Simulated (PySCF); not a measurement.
The aim was a calculation of Br2Hg, singlet, at a GFN2-xTB geometry (such geometries of metal compounds can be far from the true shape) (core potentials on Hg) with TPSS/def2-SV(P) run with PySCF.

Input for PySCF:
```python
from pyscf import gto, scf, dft

mol = gto.Mole()
mol.atom = '''
    Hg    0.00000000    0.00000000    0.00000000
    Br    0.00000000    0.00000000    2.42322459
    Br   -0.00000000   -0.00000000   -2.42322459
'''
mol.basis = 'def2-sv(p)'
mol.ecp = {'Hg': 'def2-sv(p)'}
mol.verbose = 4
mol.build()

mf = dft.RKS(mol)
mf.xc = 'tpss'
mf.grids.level = 0
mf.kernel()
mf.analyze()
```

What the program printed (banner, timings and long lists left out):

```
PySCF version 2.14.0

[INPUT] verbose = 4
[INPUT] num. atoms = 3
[INPUT] num. electrons = 90
[INPUT] charge = 0
[INPUT] spin (= nelec alpha-beta = 2S) = 0
[INPUT] symmetry False subgroup None
[INPUT] Mole.unit = angstrom
[INPUT] Symbol           X                Y                Z      unit          X                Y                Z       unit  Magmom
[...]
nuclear repulsion = 439.484289393292
number of shells = 35
number of NR pGTOs = 198
number of NR cGTOs = 89
basis = def2-sv(p)
ecp = {'Hg': 'def2-sv(p)'}

******** <class 'pyscf.dft.rks.RKS'> ********
method = RKS
initial guess = minao
damping factor = 0
level_shift factor = 0
DIIS = <class 'pyscf.scf.diis.CDIIS'>
diis_start_cycle = 1
diis_space = 8
diis_damp = 0
SCF conv_tol = 1e-09
SCF conv_tol_grad = None
SCF max_cycles = 50
direct_scf = True
direct_scf_tol = 1e-13
XC library pyscf.dft.libxc version 7.1.2
    S. Lehtola, C. Steigemann, M. J. T. Oliveira, and M. A. L. Marques,  SoftwareX 7, 1–5 (2018)
XC functionals = tpss
    J. Tao, J. P. Perdew, V. N. Staroverov, and G. E. Scuseria,  Phys. Rev. Lett. 91, 146401 (2003)
    J. P. Perdew, J. Tao, V. N. Staroverov, and G. E. Scuseria,  J. Chem. Phys. 120, 6898 (2004)
    J. Tao, J. P. Perdew, V. N. Staroverov, and G. E. Scuseria,  Phys. Rev. Lett. 91, 146401 (2003)
    J. P. Perdew, J. Tao, V. N. Staroverov, and G. E. Scuseria,  J. Chem. Phys. 120, 6898 (2004)
radial grids:
    Treutler-Ahlrichs [JCP 102, 346 (1995); DOI:10.1063/1.469408] (M4) radial grids

becke partition: Becke, JCP 88, 2547 (1988); DOI:10.1063/1.454033
pruning grids: <function nwchem_prune>
grids dens level: 0
symmetrized grids: False
atomic radii adjust function: <function treutler_atomic_radii_adjust>
small_rho_cutoff = 0
Set gradient conv threshold to 3.16228e-05
Initial guess from minao.
tot grids = 8120
init E= -5287.48882981219
[...]
cycle= 1 E= -5299.65296523104  delta_E= -12.2  |g|= 2.23  |ddm|= 16.1

WARN: HOMO 0.193537649249504 == LUMO 0.193537649249588

cycle= 2 E= -5282.05889617057  delta_E= 17.6  |g|= 6.44  |ddm|= 13.5
[...]
cycle= 3 E= -5300.99576056834  delta_E= -18.9  |g|= 0.391  |ddm|=   12
[...]
cycle= 4 E= -5300.99419864268  delta_E= 0.00156  |g|= 0.385  |ddm|= 0.999
[...]
cycle= 5 E= -5301.03634517852  delta_E= -0.0421  |g|= 0.0373  |ddm|= 0.605
[...]
cycle= 6 E= -5301.03653785753  delta_E= -0.000193  |g|= 0.014  |ddm|= 0.0432
[...]
cycle= 7 E= -5301.03658174285  delta_E= -4.39e-05  |g|= 0.00104  |ddm|= 0.0179
[...]
cycle= 8 E= -5301.03658195271  delta_E= -2.1e-07  |g|= 0.000311  |ddm|= 0.00137
[...]
cycle= 9 E= -5301.03658198456  delta_E= -3.19e-08  |g|= 3.57e-05  |ddm|= 0.000593
[...]
cycle= 10 E= -5301.03658198491  delta_E= -3.56e-10  |g|= 7.03e-07  |ddm|= 6.5e-05
[...]
Extra cycle  E= -5301.03658198493  delta_E= -1.82e-11  |g|= 1.22e-06  |ddm|= 4.08e-06
converged SCF energy = -5301.03658198493
**** SCF Summaries ****
Total Energy =                       -5301.036581984930308
Nuclear Repulsion Energy =             439.484289393291533
One-electron Energy =                -8309.608364314506616
Two-electron Energy =                 2569.087492936284434
Two-electron Coulomb Energy =         2765.453014353960043
DFT Exchange-Correlation Energy =     -196.365521417675609
HOMO-LUMO gap [eV] =                     3.705666856800042
**** MO energy ****
[...]
Dipole moment(X, Y, Z, Debye):  0.00000,  0.00000, -0.00000
```

### Question
Find the mistake and give the fix.

### Answer
grids.level = 0 is too coarse. The run ends without an error, but with the wrong result: -5301.03658 Eh against -5301.02822 Eh for the correct input (-5.25 kcal/mol). Mend: leave the default.
```diff
 mf.xc = 'tpss'
-mf.grids.level = 0
 mf.kernel()
```
